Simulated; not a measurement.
Results of a calculation; reference values are marked as such.
Lr41+, configuration [Kr] 4d10 4f14 5s2. Level of theory: scalar-relativistic Kohn-Sham, PBE, spin-polarised, spherical densities, finite nucleus; Fermi nuclear charge, rms radius 5.95 fm (estimated from 0.836 A^(1/3) + 0.57 fm) (a radial shooting solver on a logarithmic mesh with Libxc functionals).

Radial electron density D(r) = 4 pi r^2 rho(r):

r (bohr),D(r) (e/bohr)
0.000489,17.46
0.0006317,23.97
0.000816,32.54
0.001054,43.58
0.001362,57.44
0.001759,74.18
0.002254,92.76
0.002911,113.2
0.003761,132.7
0.004858,147.8
0.006275,155.1
0.008106,152.4
0.01047,142.2
0.01353,133.3
0.01747,138.7
0.02257,164.5
0.02892,196.5
0.03736,208.1
0.04826,185.8
0.06234,163.8
0.08053,181.7
0.104,202.9
0.1344,169.0
0.1736,130.4
0.2242,142.2
0.2896,133.3
0.3741,74.16
0.4794,26.60
0.6193,6.255
0.8,0.7661
1.033,0.03017
1.335,0.0002446

D(r) has 4 maxima, at r = 0.00664, 0.0356, 0.102, 0.247 bohr, and minima at 0.0143, 0.0639, 0.181 bohr, inside which lie 1.80, 10.72, 30.52 electrons.

Timing: the run behind this took 0.24 s of wall time on one thread (processor not recorded).
